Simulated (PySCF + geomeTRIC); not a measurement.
Species: [Zn(NH2)(Cl)] (charge 0, multiplicity 1).

### Question
Give a relaxed geometry from PySCF + geomeTRIC with TPSS-D3(BJ)/def2-SVP.

### Answer
Several could match; the one computed here: the end point of this relaxation (other conformers can exist).
Z-matrix (Å, degrees):
```
Zn
N 1 1.8287
H 2 1.0277 1 113.30
H 2 1.0277 3 105.68 1 124.54
Cl 1 2.1142 2 173.42 3 -121.92
```
